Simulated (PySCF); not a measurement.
# Correlation energy of At⁻ (astatine, charge -1)

[Rn], closed-shell 1S. Calculation: PySCF 2.14, in def2-QZVPPD with the def2 core potential (60 electrons); a scalar-relativistic core potential. Frozen: 5s2 5p6 5d10; 8 electrons correlated.

| level | correlation energy (mhartree) |
| --- | --- |
| CCSD | -161.65 |
| (T) | -7.13 |
| CCSD(T) | -168.78 |

Diagnostics: T1 = 0.0052, D1 = 0.0128, largest double amplitude 0.031.

Task: Is a single reference adequate?

Result: Yes, within this model without spin-orbit coupling: T1 lies below 0.03 and no double amplitude reaches 0.07.
